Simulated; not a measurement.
Worked example: the enthalpy of HOI + C3H9N → H3NO + C3H7I

Species: HOI (hypoiodous acid) `OI`, singlet; C3H9N (isopropylamine) `CC(C)N`, singlet; H3NO (hydroxylamine) `NO`, singlet; C3H7I (2-iodopropane) `CC(C)I`, singlet. The partners trade I for NH2: O–I and C–NH2 bonds give way to O–NH2 and C–I.

Shapes, held fixed at every level: PBE0-D4/def2-TZVP. Flexible molecules stand in one conformer, not always the lowest. Programs: an electronic-structure code. The zero-point and thermal terms to 298 K, harmonic and unscaled (PBE0-D4/def2-TZVP), stand in the table.

At B2PLYP/def2-TZVPP; 1 Eh = 2625.50 kJ/mol:

```
species  energy (Eh)  H(298 K) − E (kJ/mol)  tabulated ΔfH (kJ/mol)
    HOI  -373.318185                   43.6                   -61.3
  C3H9N  -174.395476                  334.6                   -83.7
   H3NO  -131.683346                  117.8                   -43.5
  C3H7I  -416.008677                  263.1                   -40.3
```

Problem. Work out the reaction enthalpy at 298 K from the calculation and from the table of heats.

Solution. 
1. Electronic: (-131.683346) + (-416.008677) − [(-373.318185) + (-174.395476)] = 0.021638 Eh = +56.8 kJ/mol.
2. Zero-point and thermal: (117.8) + (263.1) − [(43.6) + (334.6)] = +2.7 kJ/mol.
3. Computed ΔH = +59.5 kJ/mol.
4. From the heats of formation (Active Thermochemical Tables, CRC Handbook of Chemistry and Physics): (-43.5) + (-40.3) − [(-61.3) + (-83.7)] = +61.2 kJ/mol.
5. Computed less tabulated: -1.7 kJ/mol. Tabulated heats carry uncertainties of their own.

For atoms past krypton def2 sets carry core potentials with scalar relativity. Outer-core shells of I are correlated, in sets that cover them unevenly.

Cost: 8 timed runs behind this (inputs of 3 to 13 atoms) took 0.9 s to 2 min of wall time each (median 4.8 s), on 2 to 4 threads of various AMD EPYC and Arm Neoverse processors. Launch command of the longest: `dft run in.yaml --threads 4 --pin off --events-out ev --progress --plain --max-ram 10444MiB`. The hosts were shared, and the program was a development build.
